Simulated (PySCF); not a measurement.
Isomers of C8H9N, one conformer each; single-point electronic energies without zero-point terms and without any empirical dispersion term.

Level: CAM-B3LYP/def2-SVPD in PySCF, non-relativistic, each on one gas-phase PBE0-D3(BJ)/def2-SVP geometry that isn't relaxed in the solvent. The solvent is an IEF-PCM continuum (van der Waals radii × 1.2). Specific hydrogen bonds and non-electrostatic terms are outside this model.

```tsv
isomer	relative energy, gas (kcal/mol)	dipole (D)
`[H]/N=C\C1=CC=CCC=C1`	0.0	3.60
`[H]/N=C\C1=CC=CC12CC2`	9.2	3.35
`N#CC[C@H]1CC(=C)C1=C`	14.7	4.05
```

Problem. How do the relative energies look in dimethylsulfoxide (ε = 46.83)?

Solution. 
```
                 isomer  relative energy, solvent (kcal/mol)  E(solvent) − E(gas) (kcal/mol)  dipole in solvent (D)
 `[H]/N=C\C1=CC=CCC=C1`                                  0.0                            -7.1                   4.86
`[H]/N=C\C1=CC=CC12CC2`                                  8.2                            -8.0                   4.53
 `N#CC[C@H]1CC(=C)C1=C`                                 13.9                            -7.9                   5.39
```

The order is unchanged. Conformers: `[H]/[N:1]=[CH:2]\[C:3]1=[CH:4][CH:5]=[CH:6][CH2:7][CH:8]=[CH:9]1` with N1–C2–C3–C4 175°, C3–C4–C5–C6 31°, C5–C6–C7–C8 -67°, C6–C7–C8–C9 68°, C2–C3–C9–C8 153°; `[H]/[N:1]=[CH:2]\[C:3]1=[CH:4][CH:5]=[CH:6][C:7]12[CH2:8][CH2:9]2` with N1–C2–C3–C4 1°; `[CH2:1]=[C:2]1[CH2:3][C@H:4]([CH2:5][C:6]#[N:7])[C:8]1=[CH2:9]` with C3–C4–C5–C6 -172°. The gains span 0.9 kcal/mol, the gas-phase energies 14.7 kcal/mol.

Cost: 6 timed runs behind this (TDDFT CAM-B3LYP/def2-SVPD; inputs of 18 atoms) took 38 s to 1.8 min of wall time each (median 51 s), on one thread of AMD EPYC 9R14 (where recorded). Some hosts were shared with other jobs, which can slow a run.
